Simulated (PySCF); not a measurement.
A side-by-side comparison of computed properties.

First species: C8H16N2.
SMILES: `C1C(N2NCCC2)CCC1`

Second species: C7H6N2O.
InChI=1S/C7H6N2O/c1-3-6-4-8-9-5-7(6)10-2/h1,4-5H,2H3

Levels: PBE0/pcSseg-1 for HOMO energy, LUMO energy and HOMO–LUMO gap. Geometries: GFN2-xTB. Each structure is a single optimised conformer of the isolated species, non-relativistic unless stated; the electronic structure was computed with PySCF and density fitting.

The conformers computed, where there is a choice (atom-mapped SMILES and torsion angles):
- `[CH:1]#[C:2][c:3]1[cH:4][n:5][n:6][cH:7][c:8]1[O:9][CH3:10]`: C7–C8–O9–C10 0°

The conformers of `C1CCC(N2CCCN2)C1` aren't listed.

Values for the first species:

```
HOMO energy   : -6.33 eV
LUMO energy   : 1.14 eV
HOMO–LUMO gap : 7.47 eV
```

Task: Estimate the same properties for the second species, and the change in each.

Result: 
```
     property     first    second  second less first
  HOMO energy  -6.33 eV  -6.74 eV           -0.41 eV
  LUMO energy   1.14 eV  -1.85 eV           -2.99 eV
HOMO–LUMO gap   7.47 eV   4.89 eV           -2.58 eV
```

Time and hardware: of two timed runs behind this (PBE0/pcSseg-1 NMR shielding; inputs of 16 to 26 atoms), the shorter needed 1.9 min of wall time and the longer 3 min, on one thread (processor not recorded).
